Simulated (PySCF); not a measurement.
## Correlation energy of Sg⁷⁰⁺ (seaborgium, charge +70)

Starting occupation: [Kr]. Calculation: PySCF 2.14, in an even-tempered Gaussian basis (17 s from 6.2 bohr⁻², ratio 2.6; 16 p from 8 bohr⁻², ratio 2.6; 11 d from 8 bohr⁻², ratio 2.6; 5 f from 8.2 bohr⁻², ratio 2.8); X2C-1e with screened-nucleus spin-orbit coupling, Gaussian nucleus. Frozen: [Ar] 3d10; 8 electrons correlated; the 110 highest virtual spinors left out.

MP2 pair energies summed by pair of shells (mhartree):

```
       pair   energy  share (%)
4p3/2-4p3/2  -145.70       43.8
4p1/2-4p3/2  -101.87       30.7
4p3/2-4s1/2   -32.45        9.8
4p1/2-4p1/2   -24.68        7.4
4p1/2-4s1/2   -16.60        5.0
4s1/2-4s1/2   -11.00        3.3
```

Total MP2 correlation energy: -332.31 mhartree.

The virtual space was cut to 74 spinors, which keep -327.57 of the -332.31 mhartree of MP2 correlation.

```
  level  correlation energy (mhartree)
   CCSD                        -343.42
    (T)                          -1.04
CCSD(T)                        -344.46
```

Diagnostics: T1 = 6.3e-05, largest double amplitude 0.026.

Cost of the coupled-cluster step: 70 s of wall time on 1 thread of Neoverse-V2 (shared host), for 8 occupied and 74 virtual spinors.

Iterations:

```
Init t2, MP2 energy = -0.32757461757935
CCSD nocc = 8, nmo = 82
Init t2, MP2 energy = -0.32757461757935
Init E_corr(GCCSD) = -0.32757461757935
cycle = 1  E_corr(GCCSD) = -0.341917610959991  dE = -0.0143429934  norm(t1,t2) = 0.00562086
cycle = 2  E_corr(GCCSD) = -0.343208349412659  dE = -0.00129073845  norm(t1,t2) = 0.000972478
cycle = 3  E_corr(GCCSD) = -0.343426031631878  dE = -0.000217682219  norm(t1,t2) = 0.000222181
cycle = 4  E_corr(GCCSD) = -0.343416440091921  dE = 9.59153996e-06  norm(t1,t2) = 1.32263e-05
cycle = 5  E_corr(GCCSD) = -0.34341677629309  dE = -3.36201169e-07  norm(t1,t2) = 8.65874e-07
cycle = 6  E_corr(GCCSD) = -0.343416764372407  dE = 1.1920683e-08  norm(t1,t2) = 5.29995e-08
cycle = 7  E_corr(GCCSD) = -0.343416764258012  dE = 1.14395105e-10  norm(t1,t2) = 2.11339e-09
GCCSD converged
E(GCCSD) = -36257.37069354845  E_corr = -0.3434167642580116
```

At this charge the one-electron X2C treatment keeps the bare 1/r₁₂, with no two-electron picture change or Breit term. The effect here is smaller than on the frozen 1s shell.
